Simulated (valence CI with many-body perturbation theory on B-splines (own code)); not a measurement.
Results of a calculation; reference values are marked as such.
Ta⁶⁸⁺: what the settings do

Method: relativistic CI+MBPT: three valence electrons over a frozen Dirac-Fock core [He], a basis of 6 s, 6 p, 5 d, 3 f, 1 g functions for each j, with the one-electron correlation potential Σ1 (screened to all orders), the two-electron term Σ2, the three-electron term Σ3, Breit, model QED; selected single and double excitations, second order for the rest, scaled by the run's own slope (own B-spline code, finite nucleus).

No measured spectrum was set against this ion. As an estimate, large intervals hold to a few tenths of a per cent, small ones and those within an open d or f shell to about a per cent.

The reference run has the lowest level (2s^2 2p1/2) J=1/2 and an ionisation energy of 18240.7 eV. Its largest variational space holds 3404 state functions.

Levels are named by their leading jj configuration (3d3/2^4 stands for four electrons in 3d with j = 3/2), which in mixed levels can hold well under half, so a name can repeat and another be missing. Letters in brackets count levels of one name in rising energy.

Changed runs:
A. scale of Σ1 1 → 0; scale of Σ2 1 → 0; three-electron term on → off
B. averaging of valence orbitals over low configurations on → off
C. scale of Σ1 1 → 1.1
D. logarithmic knot step 0.27 → 0.8 (bad on purpose)

Excitation energies of the reference run in cm⁻¹, and shifts in cm⁻¹:

| Level | Reference | A | B | C | D |
| --- | --- | --- | --- | --- | --- |
| (2s 2p1/2^2) J=1/2 | 2136540 | +4225 | +153 | -281 | -247 |
| (2s^2 2p3/2) J=3/2 | 11088100 | -1501 | +2.9 | +171 | -29 |
| (2s 2p1/2 2p3/2) J=3/2 [a] | 12591900 | +1571 | +95 | -106 | -263 |
| (2s 2p1/2 2p3/2) J=5/2 | 12918000 | +2138 | +95 | -106 | -264 |
| (2s 2p1/2 2p3/2) J=1/2 | 13493800 | +4222 | +102 | -106 | -267 |
| (2s 2p1/2 2p3/2) J=3/2 [b] | 13510400 | +3593 | +96 | -106 | -264 |
| (2p1/2^2 2p3/2) J=3/2 | 15728600 | +8202 | +243 | -381 | -501 |
| (2s 2p3/2^2) J=5/2 | 23823700 | +88 | +85 | +71 | -280 |
| (2s 2p3/2^2) J=1/2 | 24691800 | +672 | +167 | +72 | -276 |
| (2s 2p3/2^2) J=3/2 | 24697200 | +2293 | +83 | +71 | -282 |
| (2p1/2 2p3/2^2) J=3/2 | 26424400 | +6138 | +181 | -212 | -520 |
| (2p1/2 2p3/2^2) J=5/2 | 26607100 | +5760 | +172 | -211 | -517 |
| Ionisation energy (eV) | 18240.7 | -0.38 | -0.001 | +0.054 | -0.012 |

Run times: 5 timed runs behind this needed 2.7 to 3.1 s of wall time each (median 2.8 s), on one thread of AMD EPYC 9R45 (Zen 5). The hosts were shared with other jobs, which can slow a run.
